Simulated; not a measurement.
Reactions of C2H8N2Si (`CN(C)[Si]N`).

Isolated molecules relaxed with PBE0-D4/def2-TZVP; ΔE leaves out vibrations. CCSD(T)/CBS adds triple-zeta CCSD(T) − MP2 to the extrapolated MP2 energy (def2 sets, frozen cores). This one scheme is used for every species. Functionals use def2-TZVPP. For Br, Ga outer-core shells are correlated without core-valence functions, which leaves a few kJ/mol of doubt a bond. Scalar relativity is left out up to krypton. Each species was taken in one conformer, which may not be the lowest.

```csv
reaction,ωB97M-V (kcal/mol),HF/CBS(def2) (kcal/mol),PBE0-D4 (kcal/mol)
`CN(C)[Si]N` + CH₃SH → `CS[Si]N` + `CNC`,-1.1,-1.2,-2.8
`CN(C)[Si]N` + HBr → `CN(C)[Si]Br` + NH₃,-12.1,-10.5,-13.3
`CN(C)[Si]N` + `[F][GaH2]` → `CN(C)[Si]F` + `[NH2][GaH2]`,-10.0,-9.0,-9.0
`CN(C)[Si]N` + H₂ → `N[SiH]` + `CNC`,19.3,12.0,19.2
`CN(C)[Si]N` + `CS[SiH](O)O` → `CS[Si]N` + `CN(C)[SiH](O)O`,-2.6,-3.1,-2.5
`CN(C)[Si]N` + `[Cl][Zn][Br]` → `N[Si]Br` + `C[N](C)[Zn][Cl]`,23.7,30.1,23.7
`CN(C)[Si]N` + `C[Si]S` → `C[Si]N(C)C` + `N[Si]S`,-2.3,-1.3,-2.1
`CN(C)[Si]N` + `O[C@@H](F)[Si@H](O)F` → `CN(C)[Si]O` + `N[C@@H](F)[Si@@H](O)F`,-14.1,-13.7,-13.4
`CN(C)[Si]N` + H₂S → `N[Si]S` + `CNC`,-1.4,-2.9,-2.7
`CN(C)[Si]N` + `[SiH3]N[SiH3]` → `N[Si]N([SiH3])[SiH3]` + `CNC`,-0.2,0.8,-0.3
```

Give the CCSD(T)/CBS values in the same order. (Estimate.)

Computed: -1.1, -12.9, -11.4, 20.0, -2.3, 24.9, -2.4, -13.9, -1.0, -0.1 kcal/mol.

Largest T1 diagnostic: 0.015, for `N[SiH]`.

Wall-clock times of runs on species here (2 to 15 atoms): PBE0-D4/def2-TZVPP single point (26 runs), 0.05 to 4.9 s each on 2 to 8 threads, plus one NVIDIA H100 GPU for one of the runs; PBE0-D4/def2-TZVP vibrational analysis (23 runs), 0.15 s to 4.2 min each on 2 to 8 threads. They ran on various AMD EPYC, Arm Neoverse and Intel Xeon processors (where recorded). Some hosts and some GPUs were shared, and the program was a development build.
